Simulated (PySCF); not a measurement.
# 15N chemical shifts

Computational details: geometry from GFN2-xTB, shieldings: GIAO PBE0/pcSseg-1, in PySCF (a single conformation, rapidly exchanging positions averaged, in vacuum, relativity neglected).

Shieldings were converted by a linear fit to measured shifts: 15N: δ = -148.07 − 0.921σ (rms 6.3 ppm, 71 shifts vs CH3NO2, solution or neat liquid). A few per cent of atoms miss by over 2 rms, more outside the fitted compound classes.

Q: Give the 15N shifts of `N#C/C=C\N([SiH3])[SiH2]F`, `[SiH3]c1nnsc1[SiH3]`, `F[C@@H]1CC[C@H]1N1CC1`.

A: 
| compound | environment | δ (ppm) |
| --- | --- | --- |
| [N:1]#[C:2]/[CH:3]=[CH:4]\[N:5]([SiH3:6])[SiH2:7][F:8] | N1: nitrile nitrogen | -92.1 |
| [N:1]#[C:2]/[CH:3]=[CH:4]\[N:5]([SiH3:6])[SiH2:7][F:8] | N5: enamine nitrogen | -316.2 |
| [SiH3:1][c:2]1[n:3][n:4][s:5][c:6]1[SiH3:7] | N3: pyridine-type nitrogen of an azole | 52.0 |
| [SiH3:1][c:2]1[n:3][n:4][s:5][c:6]1[SiH3:7] | N4: pyridine-type nitrogen of an azole | 45.7 |
| F[C@@H]1CC[C@H]1N1CC1 | amine nitrogen | -357.3 |

Q: Order these by 15N shift, lowest first.
A. C=C1C[C@@H](N)C[C@H]1F
B. F[C@@H]1CCN[Si@H]1[C@@H]1C[C@@H]1F
C. C[C@@](CC#N)(CCF)[SiH2]F
D. C=NC[C@@H]1CC[C@@H]1F

A: B (-367.3 ppm, nitrogen bonded to C, Si, H, in a 5-membered ring), A (-346.8 ppm, amine nitrogen), C (-113.3 ppm, nitrile nitrogen), D (-22.5 ppm, imine nitrogen).

Cost: 7 timed runs behind this (PBE0/pcSseg-1 NMR shielding; inputs of 13 to 21 atoms) took 21 to 59 s of wall time each (median 27 s), on one thread of Arm Neoverse V1 or Intel Xeon Platinum 8375C (where recorded). Some hosts were shared with other jobs, which can slow a run.
